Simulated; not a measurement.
All-electron atom: the uranium ion U65+ in [Ar] 3d8 4f1 (not the ground configuration).

All-electron calculation, scalar-relativistic Kohn-Sham, SCAN, spin-polarised, spherical densities, finite nucleus; open shells are filled with parallel spins first (spin-orbit coupling, left out, can overturn this in heavy ions); meta-GGA in the generalised Kohn-Sham scheme; Fermi nuclear charge, rms radius 5.8571 fm. Program: a radial shooting solver on a logarithmic mesh with Libxc functionals.

Energy parts (Ry):
total: -47816.5454
kinetic: 57349.7749
electron-nucleus: -111282.8295
Hartree: 6723.7225
exchange-correlation: -607.2133

Orbitals (lengths in bohr, moments of r in powers of bohr; r(90%) holds 90 % of the orbital's charge):
orbital	occ.	eigenvalue (Ry)	r(90%)	<r^4>	<1/r>	<r>
1s up	1	-8855.356	0.0253	1.960e-07	122.6	0.01365
1s down	1	-8855.321	0.0253	1.960e-07	122.6	0.01365
2s up	1	-1916.320	0.0892	0.00002639	29.02	0.05712
2s down	1	-1915.500	0.0892	0.00002636	29.03	0.05711
2p up	3	-1647.160	0.0869	0.00002386	24.24	0.05316
2p down	3	-1646.403	0.0869	0.00002381	24.25	0.05314
3s up	1	-700.1253	0.211	0.0008329	11.01	0.1439
3s down	1	-698.5536	0.211	0.0008348	11.00	0.1440
3p up	3	-623.6980	0.218	0.0009515	9.679	0.1466
3p down	3	-622.1431	0.218	0.0009531	9.671	0.1467
3d up	5	-562.0562	0.203	0.0006915	8.976	0.1322
3d down	3	-560.3186	0.203	0.0006926	8.975	0.1323
4f up	1	-279.3015	0.374	0.008102	4.436	0.2561

The highest occupied level is 4f up at -3800.1 eV. The electron density at the nucleus is 6.711e+06 e/bohr^3 (large components only). The spin density at the nucleus is -151.0 e/bohr^3 (1s -32.2, 2s -296.3, 3s 177.6). The density falls to 0.001 e/bohr^3 at r = 0.68 bohr. Spin moment in Bohr magnetons: 3. Summed over all electrons, <r^2> = 0.4615 bohr^2, which gives a Langevin (diamagnetic) susceptibility term of -0.366 x 10^-6 cm^3/mol.

Run on one thread of a shared host, so times are rough (Arm Neoverse V2): 0.16 s of CPU time, 0.16 s wall, 11 iterations on 2189 mesh points.

Empty levels of this run are not shown, since the potential may be unsettled where no density lies.
